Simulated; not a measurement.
Values are calculated unless marked as measured or tabulated.
Species: the rhodium ion Rh2+. Configuration: [Kr] 4d6.75 4f0.25 (fractional occupations, a model configuration).

Code: a radial shooting solver on a logarithmic mesh with Libxc functionals. Model: Dirac Kohn-Sham, AM05, spin-unpolarised, spherical densities, point nucleus; open shells fill j = l - 1/2 first.

Energy parts (eV):
part                       energy
total                 -130055.462
kinetic                135562.823
electron-nucleus      -313999.658
Hartree                 52017.941
exchange-correlation    -3636.568

Orbitals (lengths in bohr, moments of r in powers of bohr):
\begin{tabular}{lrrrr}
orbital & occ. & eigenvalue (eV) & <r> & <r^4> \\ \hline
1s1/2 & 2 & -23022.10 & 0.03265 & 5.382e-06 \\
2s1/2 & 2 & -3357.806 & 0.1417 & 0.0009707 \\
2p1/2 & 2 & -3111.759 & 0.1204 & 0.0006365 \\
2p3/2 & 4 & -2967.416 & 0.1252 & 0.0007248 \\
3s1/2 & 2 & -618.9323 & 0.3909 & 0.04720 \\
3p1/2 & 2 & -522.6383 & 0.3834 & 0.04745 \\
3p3/2 & 4 & -497.7870 & 0.3942 & 0.05274 \\
3d3/2 & 4 & -326.9828 & 0.3685 & 0.05007 \\
3d5/2 & 6 & -322.0758 & 0.3719 & 0.05179 \\
4s1/2 & 2 & -105.6211 & 0.9767 & 1.759 \\
4p1/2 & 2 & -76.1913 & 1.052 & 2.527 \\
4p3/2 & 4 & -72.2081 & 1.082 & 2.831 \\
4d3/2 & 4 & -28.1055 & 1.415 & 10.57 \\
4d5/2 & 2.75 & -27.6464 & 1.430 & 11.03 \\
4f5/2 & 0.25 & -5.0323 & 6.727 & 3888 \\
4f7/2 & 0 & -5.0322 & 6.728 & 3889 \\
\end{tabular}

The highest occupied level is 4f5/2 at -5.032 eV. Summed over all electrons, <r^2> = 42.25 bohr^2, which gives a Langevin (diamagnetic) susceptibility term of -33.5 x 10^-6 cm^3/mol. The density falls to 0.001 e/bohr^3 at r = 3.40 bohr.

Timing: the calculation behind this took 0.18 s on one thread (processor not recorded).
